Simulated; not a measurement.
Values are calculated unless marked as measured or tabulated.
Species: the berkelium ion Bk+. Configuration: [Rn] 5f9 7s1.

Code: a radial shooting solver on a logarithmic mesh with Libxc functionals. Model: non-relativistic Kohn-Sham, PBE, spin-unpolarised, spherical densities, point nucleus; relativity is left out, which matters for an element this heavy.

Energy parts (Ry):
part                        energy
total                  -58208.7457
kinetic                 58197.6157
electron-nucleus      -138080.4839
Hartree                 22624.0098
exchange-correlation     -949.8872

Orbitals (lengths in bohr, moments of r in powers of bohr; r(max) is where P^2 peaks; r(90%) holds 90 % of the orbital's charge):
\begin{tabular}{lrrrrrr}
orbital & occ. & eigenvalue (Ry) & r(90%) & <r^4> & <r> & r(max) \\ \hline
1s & 2 & -8241.907 & 0.0277 & 2.647e-07 & 0.01558 & 0.01035 \\
2s & 2 & -1445.059 & 0.0996 & 0.00004106 & 0.06509 & 0.05591 \\
2p & 6 & -1400.679 & 0.0884 & 0.00002537 & 0.05485 & 0.04324 \\
3s & 2 & -370.5499 & 0.235 & 0.001299 & 0.1614 & 0.1506 \\
3p & 6 & -348.5847 & 0.227 & 0.001120 & 0.1528 & 0.1409 \\
3d & 10 & -307.5461 & 0.203 & 0.0007066 & 0.1321 & 0.1096 \\
4s & 2 & -96.10063 & 0.485 & 0.02413 & 0.3411 & 0.3262 \\
4p & 6 & -85.76495 & 0.488 & 0.02453 & 0.3396 & 0.3224 \\
4d & 10 & -66.44122 & 0.491 & 0.02476 & 0.3337 & 0.3091 \\
4f & 14 & -39.50800 & 0.485 & 0.02338 & 0.3166 & 0.2594 \\
5s & 2 & -21.12275 & 0.977 & 0.4036 & 0.6942 & 0.6613 \\
5p & 6 & -16.98488 & 1.02 & 0.4810 & 0.7204 & 0.6786 \\
5d & 10 & -9.67997 & 1.15 & 0.7572 & 0.7914 & 0.7209 \\
5f & 9 & -1.24934 & 1.78 & 4.930 & 1.120 & 0.8573 \\
6s & 2 & -3.16075 & 2.26 & 11.41 & 1.583 & 1.429 \\
6p & 6 & -2.04604 & 2.60 & 19.92 & 1.792 & 1.570 \\
6d & 0 & -0.57024 & 4.45 & 168.2 & 2.848 & 2.171 \\
7s & 1 & -0.56689 & 6.14 & 608.9 & 4.266 & 3.773 \\
7p & 0 & -0.38288 & 7.53 & 1367 & 5.217 & 4.602 \\
\end{tabular}

The highest occupied level is 7s at -7.713 eV. The configuration is held as typed, so some empty levels lie below it. The electron density at the nucleus is 6.6e+05 e/bohr^3. Summed over all electrons, <r^2> = 77.49 bohr^2, which gives a Langevin (diamagnetic) susceptibility term of -61.4 x 10^-6 cm^3/mol. The density falls to 0.001 e/bohr^3 at r = 4.65 bohr. For comparison, the ionisation energy in NIST's Atomic Spectra Database is 11.9 eV (semi-empirical). In exact Kohn-Sham theory the highest level is minus the ionisation energy, but local and semilocal functionals leave it too shallow, through self-interaction and a potential that decays too fast; potentials with the right tail come closer. Virial ratio -V/T = 2.00019.

Beside tabulated values, note that spin-unpolarised runs miss the spin-polarisation part of the exchange energy of open shells.

The calculation behind this took 0.17 s (wall time) on one thread (processor not recorded).
